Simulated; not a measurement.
Gas-phase electronic energies from the program, PBE0-D4/def2-TZVP geometries. CBS: MP2 limit from def2 TZ/QZ plus the TZ coupled-cluster correction, frozen cores. For Se outer-core shells are correlated without core-valence functions, which leaves a few kJ/mol of doubt a bond. Scalar relativity is left out up to krypton. One conformer a species, not always the lowest.

Consider the redistribution: `C=C[SiH]1CN1` + `C=C[Se]CO` → `O[SiH]1CN1` + `C=CC[Se]C=C`.

```json
{"species": "`C=C[SiH]1CN1`", "HF/CBS(def2) energy (Eh)": "-461.10011"}
{"species": "`C=C[Se]CO`", "HF/CBS(def2) energy (Eh)": "-2591.90127"}
{"species": "`O[SiH]1CN1`", "HF/CBS(def2) energy (Eh)": "-459.14428"}
{"species": "`C=CC[Se]C=C`", "HF/CBS(def2) energy (Eh)": "-2593.92115"}
```

Work out ΔE.

ΔE = (-459.14428) + (-2593.92115) − (-461.10011) − (-2591.90127) = -0.06405 Eh = -168.2 kJ/mol. CCSD(T)/CBS gives -166.2 kJ/mol.

Largest T1 diagnostic among the species: 0.012.

The D4 term adds −3.9 kJ/mol with B3LYP and −2.3 kJ/mol with PBE0; it sums over pairs of atoms, weighted by their polarisabilities, and B3LYP, whose exchange is more repulsive, gets the larger term. From PBE to PBE0 (25 % exact exchange), in def2-TZVPP and without D4, ΔE moves by −8.6 kJ/mol.

B3LYP here is the variant with VWN-RPA as its local correlation; programs differ in this.

Wall-clock times of runs on species here (9 to 14 atoms): PBE0-D4/def2-TZVPP single point (4 runs), 2.3 to 9.5 s each on 2 to 4 threads, plus one NVIDIA H100 GPU for one of the runs; PBE0-D4/def2-TZVP vibrational analysis (2 runs), 97 s to 8.1 min each on 2 to 4 threads. They ran on various AMD EPYC, Arm Neoverse and Intel Xeon processors (where recorded). Some hosts and some GPUs were shared with other jobs. The program was a development build.
